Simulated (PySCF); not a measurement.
Constitutional and geometric isomers with formula CH8Si3. Isolated molecules, 0 K electronic values unless said otherwise. One relaxed conformer stands for each flexible species; it need not be the lowest. Strings in code marks are SMILES.

Level of theory: ωB97X-D3(BJ)/def2-TZVP // PBE0-D3(BJ)/def2-TZVP run with PySCF 2.14.0. Delta-SCF ions had no search for a lower state. Excitations are Tamm–Dancoff values on a coarser integration grid. The basis has no diffuse functions, so Rydberg states are missing or too high.

```csv
species,dipole moment (D),brightest of the four lowest singlets (TDA) (eV),vertical ionisation energy (Delta-SCF) (eV)
`[SiH2]1[Si@@H](C1)[SiH3]`,0.36,5.73,8.62
`[SiH2](C=[SiH2])[SiH3]` (Si–C–Si–Si torsion 0°),–,…,8.82
`[SiH3]/C=[SiH]\[SiH3]`,1.73,4.92,…
`C1[SiH2][SiH2][SiH2]1`,0.55,6.06,9.17
`C[Si](=[SiH2])[SiH3]`,1.20,…,7.47
`C/[SiH]=[SiH]/[SiH3]`,…,4.20,7.49
```

Q: Some entries are withheld; supply them.

A: 
- `[SiH2](C=[SiH2])[SiH3]` (Si–C–Si–Si torsion 0°), brightest of the four lowest singlets (TDA) (eV): 5.26
- `[SiH3]/C=[SiH]\[SiH3]`, vertical ionisation energy (Delta-SCF) (eV): 8.61
- `C[Si](=[SiH2])[SiH3]`, brightest of the four lowest singlets (TDA) (eV): 4.22
- `C/[SiH]=[SiH]/[SiH3]`, dipole moment (D): 1.66
